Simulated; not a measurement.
All-electron atom: Rn III in [Hg] 6p3.75 7s0.25 (fractional occupations, a model configuration). Method: scalar-relativistic Kohn-Sham, PBEsol, spin-polarised, spherical densities, finite nucleus; open shells are filled with parallel spins first (spin-orbit coupling, left out, can overturn this in heavy ions); Fermi nuclear charge, rms radius 5.6915 fm; computed with a radial shooting solver on a logarithmic mesh with Libxc functionals.

Unscreened Slater integrals over Kohn-Sham orbitals (hartree). They are taken over the spin-up orbitals.

integral,value
"F0(7s,7s)",0.21718
"F0(7s,6p)",0.26083
"G1(7s,6p)",0.031174
"F0(7s,6s)",0.26901
"G0(7s,6s)",0.014317
"F0(7s,5d)",0.28323
"G2(7s,5d)",0.013859
"F0(6p,6p)",0.40477
"F2(6p,6p)",0.22244
"F0(6p,6s)",0.44217
"G1(6p,6s)",0.27752
"F0(6p,5d)",0.49396
"F2(6p,5d)",0.16212
"G1(6p,5d)",0.055308
"G3(6p,5d)",0.049907
"F0(6s,6s)",0.49830
"F0(6s,5d)",0.58738
"G2(6s,5d)",0.11240
"F0(5d,5d)",0.83790
"F2(5d,5d)",0.44224
"F4(5d,5d)",0.29835

Derived for the open shells (J is the average intra-shell exchange parameter used in DFT+U). 6p: J = F2/5 = 0.04449 hartree.

The calculation behind this needed 0.3 s of wall time on one thread of AMD EPYC 7R43. The host was shared with other jobs.
